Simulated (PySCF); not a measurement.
C5H6O2, SMILES O=CCC1=COC1. Geometry optimised at PBE-D3(BJ)/def2-SVP. This is a generated structure with no PubChem entry under its InChIKey; it may be hypothetical. Other conformers were not sampled.

Computed equilibrium geometry at PBE-D3(BJ)/def2-SVP (PySCF confirms it by a frequency run) as bond lengths and angles (one conformer of several):
Atoms: O1 C2 C3 C4 C5 O6 C7 H8 H9 H10 H11 H12 H13. Bonds (Å): O1–C2 1.213, C2–C3 1.527, C2–H8 1.134, C3–C4 1.488, C3–H9 1.111, C3–H10 1.110, C4–C5 1.360, C4–C7 1.516, C5–O6 1.384, C5–H11 1.101, O6–C7 1.475, C7–H12 1.110, C7–H13 1.110. Bond angles (°): O1–C2–C3 124.8, O1–C2–H8 121.7, C3–C2–H8 113.3, C2–C3–C4 108.8, C2–C3–H9 108.7, C2–C3–H10 108.3, C4–C3–H9 109.4, C4–C3–H10 112.5, H9–C3–H10 109.1, C3–C4–C5 139.2, C3–C4–C7 134.7, C5–C4–C7 85.8, C4–C5–O6 99.1, C4–C5–H11 140.0, O6–C5–H11 120.9, C5–O6–C7 86.6, C4–C7–O6 88.5, C4–C7–H12 117.4, C4–C7–H13 117.3, O6–C7–H12 110.4, O6–C7–H13 110.4, H12–C7–H13 110.5.
